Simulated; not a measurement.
All-electron atom: Sg2+ in [Rn] 5f14 6d4 (not the ground configuration). Method: scalar-relativistic Kohn-Sham, AM05, spin-polarised, spherical densities, finite nucleus; open shells are filled with parallel spins first (spin-orbit coupling, left out, can overturn this in heavy ions); Fermi nuclear charge, rms radius 5.97 fm (estimated from 0.836 A^(1/3) + 0.57 fm); computed with a radial shooting solver on a logarithmic mesh with Libxc functionals.

Local quantities along the radius. ELF = 1/(1 + alpha^2) is the electron localisation function; alpha = (tau - tau_W)/tau_unif compares the Pauli kinetic energy density with that of the uniform gas (summed over spins). tau is taken from the large components.

```
   r/bohr * ELF (the largest magnitude, 0.999, reaches the edge; | marks zero)
 0.001419 |                                                      *
 0.001939 |                                                      *
 0.002648 |                                                      *
 0.003618 |                                                      *
 0.004943 |                                                     *
 0.006753 |                                                  *
 0.009226 |                                      *
   0.0126 |                     *
  0.01722 |                   *
  0.02352 |                                *
  0.03214 |                                        *
   0.0439 |                                *
  0.05998 |                  *
  0.08194 |                              *
   0.1119 |                                    *
   0.1529 |                  *
   0.2089 |                              *
   0.2854 |                                    *
   0.3899 |               *
   0.5327 |                                *
   0.7278 |                               *
   0.9942 |                        *
    1.358 |                            *
    1.856 |                        *
    2.535 |              *
    3.463 |    *
    4.731 |*
    6.464 *
```

On this mesh the ELF has minima near r = 0.015, 0.060, 0.15, 0.39, 0.99 bohr, which separate the shells, and maxima near 0.032 (0.75), 0.095 (0.68), 0.24 (0.70), 0.62 (0.64), 1.4 (0.54).

Self-consistent cycle (total energy in hartree, residual of the potential): 1: -40413.31924, 3e+01; 2: -40435.38293, 1e+01; 3: -40436.72851, 2e+00; 4: -40435.51115, 6e-01; 5: -40435.58660, 8e-02; 6: -40435.58553, 2e-02; 7: -40435.58694, 1e-02; 8: -40435.58694, 4e-04; 9: -40435.58695, 4e-05; 10: -40435.58695, 9e-06; 11: -40435.58695, 2e-06; 12: -40435.58695, 3e-06; 13: -40435.58695, 7e-08; 14: -40435.58695, 2e-08.

Run time: the calculation behind this took 0.41 s (wall time) on one thread of Intel Xeon Platinum 8375C. The host was shared, so the time is rough.
